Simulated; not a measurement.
Reaction (ligand exchange at the Si–C bond): `OC(O)C[SiH3]` + `[OH][Al]([O][SiH3])[O][SiH3]` → `[SiH3][O][Al]([O][SiH3])[O][SiH3]` + `CC(O)O`

Program: an electronic-structure code. Geometries: PBE0-D4/def2-TZVP. ΔE: electronic, gas phase. CCSD(T)/CBS is the MP2 limit (def2-TZVPP, def2-QZVPP) plus CCSD(T) − MP2 in def2-TZVPP, frozen cores. Functionals use def2-TZVPP. B3LYP here is the variant with VWN-RPA as its local correlation; programs differ in this. HSE06 is defined as in plane-wave codes. One conformer a species, not always the lowest.

| level | ΔE (kJ/mol) | difference from CCSD(T)/CBS |
| --- | --- | --- |
| LDA (SPW92) | -93.6 | 21.5 |
| PBE-D4 | -98.6 | 16.5 |
| revPBE-D4 | -96.6 | 18.5 |
| BLYP-D4 | -112.6 | 2.5 |
| r2SCAN-D4 | -113.0 | 2.1 |
| B97M-V | -117.2 | -2.1 |
| PBE0-D4 | -106.6 | 8.5 |
| B3LYP-D4 | -118.7 | -3.6 |
| r2SCANh-D4 | -114.6 | 0.5 |
| HSE06-D4 | -106.6 | 8.5 |
| BHLYP-D4 | -129.2 | -14.1 |
| CAM-B3LYP-D4 | -122.5 | -7.4 |
| ωB97X-V | -113.8 | 1.3 |
| B2PLYP | -121.9 | -6.8 |
| PBE-QIDH | -114.2 | 0.9 |
| PBE | -101.3 | 13.8 |
| revPBE | -104.8 | 10.3 |
| BLYP | -119.0 | -3.9 |
| r2SCAN | -113.3 | 1.8 |
| PBE0 | -108.7 | 6.4 |
| B3LYP | -123.2 | -8.1 |
| r2SCANh | -114.8 | 0.3 |
| r2SCAN0 | -116.9 | -1.8 |
| HSE06 | -108.5 | 6.6 |
| BHLYP | -131.9 | -16.8 |
| CAM-B3LYP | -124.5 | -9.4 |
| RPA@PBE/def2-TZVPP | -115.4 | -0.3 |
| HF/def2-SVP | -139.1 | -24.0 |
| CCSD/def2-SVP | -114.7 | 0.4 |
| CCSD(T)/def2-SVP | -111.2 | 3.9 |
| HF/def2-TZVPP | -147.6 | -32.5 |
| MP2/def2-TZVPP | -115.7 | -0.6 |
| SCS-MP2/def2-TZVPP | -122.3 | -7.2 |
| CCSD/def2-TZVPP | -119.9 | -4.8 |
| CCSD(T)/def2-TZVPP | -115.1 | 0.0 |
| HF/def2-QZVPP | -149.9 | -34.8 |
| SCS-MP2/def2-QZVPP | -123.0 | -7.9 |
| HF/CBS(def2) | -150.2 | -35.1 |
| MP2/CBS(def2) | -115.7 | -0.6 |
| CCSD/CBS(def2) | -119.9 | -4.8 |
| CCSD(T)/CBS | -115.1 | 0 |

Largest T1 diagnostic among the species: 0.012.

In def2-TZVPP, CCSD(T) changes the Hartree–Fock value by +32.5 kJ/mol (the triples alone add +4.8 kJ/mol) and MP2 changes it by +31.9 kJ/mol. From BLYP to BHLYP (50 % exact exchange), in def2-TZVPP and without D4, ΔE moves by −12.9 kJ/mol.

CCSD(T)/CBS has its own doubt, a few kJ/mol and more with outer-core shells, so smaller differences from it don't rank the levels.

Wall-clock times of runs on species here (10 to 16 atoms): BLYP-D4/def2-TZVPP single point (4 runs), 1.9 to 3.4 s each on 2 to 8 threads, plus one NVIDIA H100 GPU for one of the runs; PBE0-D4/def2-TZVPP single point (4 runs), 3.2 to 5.5 s each on 2 to 8 threads, plus one NVIDIA H100 GPU for one of the runs; wB97X-V/def2-TZVPP single point (4 runs), 3.8 to 12 s each on 2 to 8 threads, plus one NVIDIA H100 GPU for one of the runs; CCSD(T)/def2-TZVPP single point (4 runs), 13 s to 5.1 min each on 2 to 8 threads, plus one NVIDIA H100 GPU for one of the runs. They ran on AMD EPYC 7R13 or Arm Neoverse V1 (where recorded). Some hosts and some GPUs were shared, so the times are rough. The program was a development build.
